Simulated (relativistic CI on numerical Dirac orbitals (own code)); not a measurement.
## Radial parameters of Rg⁸⁺

Calculated at this level of theory: Dirac-Coulomb-Breit CI, KLI orbitals optimised for each configuration, a model potential for QED, unscaled Slater integrals (own radial code, finite nucleus).

Slater integrals F^k, G^k are unscaled and averaged over j, outside the closed core [Xe] 4f14 5d10 5f14 6s2; ζ comes from projecting the Hamiltonian with its Breit term on Σ l·s of the shell.

- 6p6 6d3: F^2(6d,6d) = 74660, F^4(6d,6d) = 51289, ζ(6d) = 12981 cm⁻¹; <r>(6d) = 1.452, <r^2>(6d) = 2.353 (bohr units).
- 6p6 6d2 7s: F^2(6d,6d) = 74758, F^4(6d,6d) = 51341, ζ(6d) = 13263, G^2(6d,7s) = 36951 cm⁻¹; <r>(6d) = 1.448, <r^2>(6d) = 2.343, <r>(7s) = 1.885, <r^2>(7s) = 3.923 (bohr units).
- 6p6 6d2 6f: F^2(6d,6d) = 74942, F^4(6d,6d) = 51474, ζ(6d) = 13441, F^2(6d,6f) = 51099, F^4(6d,6f) = 32272, G^1(6d,6f) = 52614, G^3(6d,6f) = 33510, G^5(6d,6f) = 24360, ζ(6f) = 772.32 cm⁻¹; <r>(6d) = 1.444, <r^2>(6d) = 2.33, <r>(6f) = 2.1, <r^2>(6f) = 4.934 (bohr units).

Task: Give the Racah parameters of the d shell in 6p6 6d3.

Result: B = F²/49 − 5F⁴/441 = 942 cm⁻¹ and C = 35F⁴/441 = 4071 cm⁻¹.

In this model ζ of a weakly bound d, f or g electron outside closed shells comes out too small, for d by up to a factor of two or three and at times with the wrong sign; that of an outer p electron is too small as well.

Averages of the first 10 configurations, taken without configuration mixing, which lowers the lowest level and can move excited configurations by several eV; other configurations of the list can lie among them:

| Configuration | Parity | States | Average energy above the lowest level (eV) |
| --- | --- | --- | --- |
| 6p6 6d3 | even | 120 | 8.3 |
| 6p6 6d2 7s | even | 90 | 20.4 |
| 6p6 6d2 6f | odd | 630 | 54.7 |
| 6p6 6d2 7p | odd | 270 | 40.4 |
| 6p6 6d 7s 7p | odd | 120 | 53.0 |
| 6p5 6d4 | odd | 1260 | 74.9 |
| 6p6 6d 6f 7s | odd | 280 | 68.0 |
| 6p6 6d2 6g | even | 810 | 87.8 |
| 6p6 6d2 7d | even | 450 | 61.3 |
| 6p6 6d2 8s | even | 90 | 63.5 |

The run behind this took 4.4 s of wall time on one thread of Intel Xeon 6975P-C (Granite Rapids). The host was shared with other jobs.
